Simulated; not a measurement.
Am+, 94 electrons, occupied as [Rn] 5f7 7s1.

Method: scalar-relativistic Kohn-Sham, PBEsol, spin-polarised, spherical densities, finite nucleus; open shells are filled with parallel spins first (spin-orbit coupling, left out, can overturn this in heavy ions); Fermi nuclear charge, rms radius 5.9048 fm; computed with a radial shooting solver on a logarithmic mesh with Libxc functionals.

Energy parts (eV):
| part | energy |
|---|---|
| total | -826107.02 |
| kinetic | 983512.92 |
| electron-nucleus | -2101980.54 |
| Hartree | 305780.20 |
| exchange-correlation | -13419.60 |

Orbitals (lengths in bohr, moments of r in powers of bohr; <r^-3> diverges for s and p1/2; r(max) is where P^2 peaks):
orbital  occ.  eigenvalue (eV)  <r^-3>   <1/r>    r(max)       <r^4>
1s up       1        -125365.5       -   129.9  0.007666   1.651e-07
1s down     1        -125365.5       -   129.9  0.007666   1.651e-07
2s up       1        -23738.57       -   30.66   0.04597  0.00002224
2s down     1        -23738.54       -   30.66   0.04597  0.00002224
2p up       3        -19512.19   54480   25.17   0.03962  0.00002090
2p down     3        -19512.16   54480   25.17   0.03962  0.00002089
3s up       1        -6059.434       -   11.27    0.1304   0.0007829
3s down     1        -6058.720       -   11.27    0.1304   0.0007828
3p up       3        -4894.712   13380   9.736    0.1339   0.0009556
3p down     3        -4893.966   13380   9.737    0.1339   0.0009555
3d up       5        -3929.609    1444   8.999    0.1096   0.0007408
3d down     5        -3929.019    1444   9.000    0.1096   0.0007406
4s up       1        -1575.712       -   4.931    0.2897     0.01556
4s down     1        -1575.223       -   4.930    0.2897     0.01556
4p up       3        -1195.473    3580   4.304    0.3111     0.02193
4p down     3        -1195.048    3579   4.303    0.3112     0.02192
4d up       5        -828.8663   354.3   3.887    0.3138     0.02728
4d down     5        -828.3973   354.3   3.887    0.3139     0.02724
4f up       7        -446.6034   80.31   3.548    0.2707     0.02983
4f down     7        -445.8914   80.31   3.548    0.2708     0.02971
5s up       1        -358.9933       -   2.247    0.5971      0.2700
5s down     1        -356.6715       -   2.254    0.5962      0.2671
5p up       3        -239.6716   876.2   1.928    0.6651      0.4501
5p down     3        -236.6541   885.1   1.936    0.6637      0.4445
5d up       5        -118.4350   71.33   1.606    0.7482      0.9061
5d down     5        -114.7457   72.28   1.615    0.7454      0.8971
5f up       7         -10.0395   7.277   1.020    0.9594       11.82
5f down     0          -6.3125   6.953  0.9908    0.9572       17.78
6s up       1         -58.2987       -  0.9557     1.264       6.590
6s down     1         -54.5402       -  0.9451     1.269       6.884
6p up       3         -30.2039   135.6  0.7463     1.523       17.32
6p down     3         -27.2606   128.0  0.7312     1.540       18.70
6d up       0          -7.3272   4.244  0.4292     2.305       192.8
7s up       1          -9.5088       -  0.3427     3.209       326.9
7s down     0          -7.9234       -  0.3348     3.291       361.4
7p up       0          -5.3160   13.27  0.2495     4.324        1150

The highest occupied level is 7s up at -9.509 eV. Spin moment in Bohr magnetons: 8. The spin density at the nucleus is 202.5 e/bohr^3 (1s 0.7, 2s -2.7, 3s -17.8, 4s 15.8, 5s -72.6, 6s 54.1, 7s 224.8). The electron density at the nucleus is 8.74e+06 e/bohr^3 (large components only).

Timing: the calculation behind this took 0.35 s of wall time on one thread (processor not recorded).
